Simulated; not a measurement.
Cartesian coordinates in Å:
```
N 2.547 0.953 -0.003
C 1.401 0.930 -0.168
O 0.147 0.947 -0.366
In -1.163 -0.543 0.045
F -0.149 -1.990 0.793
H -2.783 -0.299 -0.301
```

Total charge 0; spin multiplicity 1. In: def2 effective core potential.

(1) List the r2SCAN/def2-TZVPP orbital energies in eV. (An estimate is asked.)

Results:

(1) Computed: Occupied: -665.64, -517.65, -384.35, -274.84, -127.48, -84.23, -83.94, -83.88, -30.07, -28.68, -22.91, -21.50, -21.36, -21.34, -21.32, -21.04, -14.96, -12.07, -11.20, -11.19, -10.29, -9.86, -9.59, -8.45, -7.08, -6.95. Lowest empty: -3.23, -2.85, -0.87, 1.29, 1.78, 1.81, 2.23, 2.25.
